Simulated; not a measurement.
Reactions of CH₉NOSi₂ (`NC([SiH3])[SiH2]O`).

Computed with an electronic-structure code on PBE0-D4/def2-TZVP structures; ΔE is electronic, products minus reactants. CCSD(T)/CBS adds triple-zeta CCSD(T) − MP2 to the extrapolated MP2 energy (def2 sets, frozen cores). This one scheme is used for every species. Functionals use def2-TZVPP. For As, Ge, Mg outer-core shells are correlated without core-valence functions, which leaves a few kJ/mol of doubt a bond. Scalar relativity is left out up to krypton. Each species was taken in one conformer, which may not be the lowest.

```tsv
reaction	ωB97X-V (kcal/mol)	CCSD(T)/CBS(def2) (kcal/mol)
`NC([SiH3])[SiH2]O` + `[NH2][Mg][OH]` → `[NH2][Mg][O][SiH3]` + `NC[SiH2]O`	-31.5	-32.3
`NC([SiH3])[SiH2]O` + H–F → `NC(F)[SiH3]` + silanol	10.0	14.5
`NC([SiH3])[SiH2]O` + `O[SiH]` → `[SiH]O[SiH3]` + `NC[SiH2]O`	-24.8	-24.7
`NC([SiH3])[SiH2]O` + `NB(O)O` → `NB(O)O[SiH3]` + `NC[SiH2]O`	-24.1	-24.1
`NC([SiH3])[SiH2]O` + `CC=N` → `C/C=N\[SiH3]` + `NC[SiH2]O`	-9.7	-9.3
`NC([SiH3])[SiH2]O` + `O[Si](O)(O)S` → `O[SiH2]S[Si](O)(O)O` + `NC[SiH3]`	-19.3	-19.3
`NC([SiH3])[SiH2]O` + `O[Si](Cl)(Cl)Cl` → `[SiH3]O[Si](Cl)(Cl)Cl` + `NC[SiH2]O`	-27.5	-27.7
`NC([SiH3])[SiH2]O` + `OC(F)F` → `O[SiH2]C(O)(F)F` + `NC[SiH3]`	5.8	6.7
`NC([SiH3])[SiH2]O` + arsine → `NC([SiH3])[AsH2]` + silanol	7.4	6.3
`NC([SiH3])[SiH2]O` + `C[NH][GeH3]` → `C[N]([GeH3])[SiH2]O` + `NC[SiH3]`	-18.2	-18.8
```

Largest T1 diagnostic: 0.016, for `O[SiH]`.

Wall times of runs on species here (2 to 14 atoms): PBE0-D4/def2-TZVPP single point (24 runs), 0.15 to 6 s each on 2 to 4 threads, plus one NVIDIA H100 GPU for 3 of the runs; PBE0-D4/def2-TZVP vibrational analysis (19 runs), 1.2 s to 3.1 min each on 2 to 4 threads. They ran on various AMD EPYC, Arm Neoverse and Intel Xeon processors (where recorded). Some hosts and some GPUs were shared, and the program was a development build.
